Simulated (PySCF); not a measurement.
# Ce(IV) with different ligands

Computed with PySCF 2.14.0, PBE0, def2-SVP on the ligands, density fitting, scalar-relativistic core potentials, no spin-orbit coupling, vacuum. The metal has lcecp-2-SVP with ECP46. Each complex is relaxed within the symmetry of a template of the same shape. Distances are means of the shortest metal–ligand contacts, charges and spins Mulliken's; removal energies are rigid, with the ligand's formal charge and no counterpoise, so too large; for an anion taken off a cation in vacuum most of it is the attraction of opposite charges, and multiply charged cations can part far more cheaply with an electron moved from ligand to metal. lcecp potentials hold a fixed number of 4f electrons in the core, out of states, spins and gaps. Ligands: Cp cyclopentadienyl, mal malondialdehyde enolate.

```json
{"complex": "[Ce(NO2)]3+", "point group": "C2v", "M–first ligand (Å)": "2.165", "charge on M (e)": "2.74", "removal of one first-named ligand (eV)": "33.35", "strongest infrared band, degenerate modes summed (cm⁻¹)": "–", "unstable modes (below −25 cm⁻¹)": "1"}
{"complex": "[Ce(mal)]3+", "point group": "C2v", "M–first ligand (Å)": "2.008", "charge on M (e)": "2.37", "removal of one first-named ligand (eV)": "41.46", "strongest infrared band, degenerate modes summed (cm⁻¹)": "1558", "unstable modes (below −25 cm⁻¹)": "0"}
```

Question: What does the calculation give for [Ce(Cp)]3+?

Answer: point group: C5v, M–first ligand (Å): 2.566, charge on M (e): 2.11, removal of one first-named ligand (eV): 39.80, strongest infrared band, degenerate modes summed (cm⁻¹): 3151, unstable modes (below −25 cm⁻¹): 0.
```xyz
11

Ce    0.0000    0.0000   -0.7342
C     1.2158    0.0000    1.5255
C     0.3757    1.1563    1.5255
C    -0.9836    0.7147    1.5255
C    -0.9836   -0.7147    1.5255
C     0.3757   -1.1563    1.5255
H     2.3188    0.0000    1.5574
H     0.7166    2.2054    1.5574
H    -1.8760    1.3630    1.5574
H    -1.8760   -1.3630    1.5574
H     0.7166   -2.2054    1.5574
```

Members with unstable modes aren't minima as they stand: saddle points kept by symmetry or, where the modes are soft, flat surfaces and noise. One start shape was tried for each, so a minimum needn't be the lowest isomer.

Timing: 12 timed runs behind this (inputs of 4 to 11 atoms) took 0.1 s to 2.3 min of wall time each (median 28 s), on 2 threads of various AMD EPYC and Arm Neoverse processors. The hosts were shared with other jobs.
